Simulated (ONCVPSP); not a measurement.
**What one change does to a pseudopotential (Lr, ONCV)**

Lr, optimised norm-conserving Vanderbilt (ONCV), made with ONCVPSP 4.0.1 (PBE, scalar-relativistic). Core [Rn], reference 5f13 6d1 7s2 7p1. Waves: 7s: rc 2.70 bohr, ncon 3, nbas 6, qcut 2.3 1/bohr, 2 projectors, debl 0.4 Ha; 7p: rc 3.30 bohr, ncon 4, nbas 8, qcut 2.8 1/bohr, 2 projectors, debl 1.3 Ha; 6d: rc 3.20 bohr, ncon 4, nbas 9, qcut 5.9 1/bohr, 3 projectors, debl 3.2 Ha; 5f: rc 1.05 bohr, ncon 3, nbas 7, qcut 18.9 1/bohr, 3 projectors, debl 2.1 Ha. Local part: polynomial inside 0.95 bohr (lpopt 3, dvloc0 0 Ha). Core correction: none.

All-electron outer shells of the reference configuration (PBE, scalar-relativistic, ld1.x):

| shell | level (eV) | outermost node (bohr) | outermost maximum (bohr) |
| --- | --- | --- | --- |
| 6s | -78.09 | 0.62 | 1.07 |
| 6p | -35.57 | 0.72 | 1.30 |
| 5f | -19.58 | 0.35 | 0.76 |
| 7s | -7.24 | 1.38 | 2.73 |
| 6d | -4.16 | 0.85 | 1.90 |
| 7p | -2.03 | 1.79 | 4.02 |

Change: local potential polynomial inside 0.95 bohr (lpopt 3, dvloc0 9.5 Ha).

Cutoffs: the cutoffs (Ha) at which the residual kinetic energy of the hardest occupied pseudo-wave falls to 1 and 0.1 mHa per electron; they do not see the model core or the augmentation charge, which bear on the density cutoff. Errors are all-electron minus pseudo energies relative to the spin-unpolarised reference configuration.

How do hardness, ghosts and transferability respond?

The potential gets neither clearly harder nor softer (104 Ha and 119 Ha → 104 Ha and 119 Ha); both files keep a bound ghost (p, s); the lowest positive-energy flag moves from p at 20.1 eV to s at 5.9 eV; the errors of the 4 common tests hardly move.

| quantity | base | changed |
| --- | --- | --- |
| cutoff, loose | 104 Ha | 104 Ha |
| cutoff, tight | 119 Ha | 119 Ha |
| bound ghosts | s, p | s, p |
| GHOST(+) flags under 300 eV | p at 20.1 eV, d at 227.7 eV | s at 5.9 eV, p at 47.5 eV |
| error for 5f14 6d0 7s2 7p1, meV [ΔE -13.46 eV] | -460 | -449 |
| error for 5f14 6d0 7s2 7p0, meV [ΔE -9.60 eV] | -528 | -517 |
| error for 5f14 6d0 7s1 7p0, meV [ΔE 5.22 eV] | -430 | -419 |
| error for 5f14 6d1 7s1 7p0, meV [ΔE -6.07 eV] | -740 | -732 |
| s: phases at 2.74 bohr within 0.05 rad from the reference energy up to (Ha; the scan ends near 5) | 2.0 | 2.3 |
| p: phases at 3.34 bohr within 0.05 rad from the reference energy up to (Ha; the scan ends near 5) | 0.7 | 1.6 |
| d: phases at 3.24 bohr within 0.05 rad from the reference energy up to (Ha; the scan ends near 5) | to the end of the scan | to the end of the scan |
| f: phases at 1.07 bohr within 0.05 rad from the reference energy up to (Ha; the scan ends near 5) | to the end of the scan | to the end of the scan |

 A true bound ghost makes a file unfit for plane-wave use even where its test errors are small: the radial tests pick states by their node count and pass the ghost by.

Of two timed runs behind this, the shorter took 6.9 s of wall time and the longer 7 s, on one thread (processor not recorded).
